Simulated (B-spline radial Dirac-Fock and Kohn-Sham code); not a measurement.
**Core-level shifts of neptunium with charge state**

These are calculated numbers from a B-spline atomic structure program; the model is Dirac-Fock (average of configuration) total-energy differences with a finite nucleus, the Breit interaction including its frequency dependence, and self-energy and vacuum-polarisation corrections. Each ion is free and in its tabulated ground configuration. No correlation.

Reference: Np, [Rn] 5f4 6d1 7s2, with M3 4448.0 eV, N1 1514.2 eV, N2 1343.7 eV, N4 826.0 eV, P1 57.48 eV. Shifts from it, in eV (a dash: the subshell is empty, belongs to an open shell averaged over j, or its hole state is left out as unreliable):

```
  ion               configuration      M3      N1      N2      N4      P1
  Np⁺            [Rn] 5f4 6d1 7s1    +6.7    +6.7    +6.7    +6.7       –
 Np²⁺                    [Rn] 5f5       ?       ?       ?       ?       ?
 Np³⁺                    [Rn] 5f4   +24.8   +24.7   +24.7   +24.7   +24.0
 Np⁴⁺                    [Rn] 5f3   +42.7   +42.5   +42.5   +42.4   +38.5
 Np⁵⁺                    [Rn] 5f2   +62.2   +61.9   +61.9   +61.7   +54.0
 Np⁶⁺                    [Rn] 5f1   +83.2   +82.6   +82.6   +82.4   +70.2
 Np⁷⁺  [Xe] 4f14 5d10 5f1 6s2 6p5  +100.3   +99.6   +99.5   +99.3   +83.7
 Np⁸⁺  [Xe] 4f14 5d10 5f1 6s2 6p4  +118.0  +117.1  +117.1  +116.8   +97.7
 Np⁹⁺  [Xe] 4f14 5d10 5f1 6s2 6p3  +136.3  +135.2  +135.0  +134.9  +111.9
Np¹⁰⁺  [Xe] 4f14 5d10 5f1 6s2 6p2  +155.2  +153.9  +153.8  +153.6  +126.4
```

Question: Give the missing shifts for Np²⁺.

Answer: M3 +8.7, N1 +8.7, N2 +8.7, N4 +8.8, P1 +10.5 (eV).
